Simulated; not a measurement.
Reactions of Cl2Ge2H4 (`[Cl][GeH2][GeH2][Cl]`).

Computed with an electronic-structure code on PBE0-D4/def2-TZVP structures; ΔE is electronic, products minus reactants. CCSD(T)/CBS is the MP2 limit (def2-TZVPP, def2-QZVPP) plus CCSD(T) − MP2 in def2-TZVPP, frozen cores. This one scheme is used for every species. def2 core potentials past Kr. For Ge, I outer-core shells are correlated without core-valence functions, which leaves a few kJ/mol of doubt a bond. Scalar relativity is left out up to krypton. One conformer a species, not always the lowest.

Problem. Order these by ΔE at CCSD(T)/CBS, lowest first. (Estimate.)
A. `[Cl][GeH2][GeH2][Cl]` + HI → `[Cl][GeH2][I]` + `[Cl][GeH3]`
B. `[Cl][GeH2][GeH2][Cl]` + GeH₄ → `[Cl][GeH2][GeH3]` + `[Cl][GeH3]`
C. `[Cl][GeH2][GeH2][Cl]` + `FCCF` → 2 `F[CH2][GeH2][Cl]`
D. `[Cl][GeH2][GeH2][Cl]` + `S[SiH2]Cl` → `Cl[SiH2][S][GeH2][Cl]` + `[Cl][GeH3]`
E. `[Cl][GeH2][GeH2][Cl]` + CH₃SH → `S[CH2][GeH2][Cl]` + `[Cl][GeH3]`

Solution. A (-0.56 eV), D (-0.31 eV), B (-0.04 eV), E (+0.33 eV), C (+0.65 eV).

Largest T1 diagnostic: 0.012, for GeH₄.

Wall-clock times of runs on species here: PBE0-D4/def2-TZVP vibrational analysis (10 runs), 3.6 s to 2.1 min each. They ran on 2 to 4 threads of various AMD EPYC, Arm Neoverse and Intel Xeon processors (where recorded). Some shared hosts; development build.
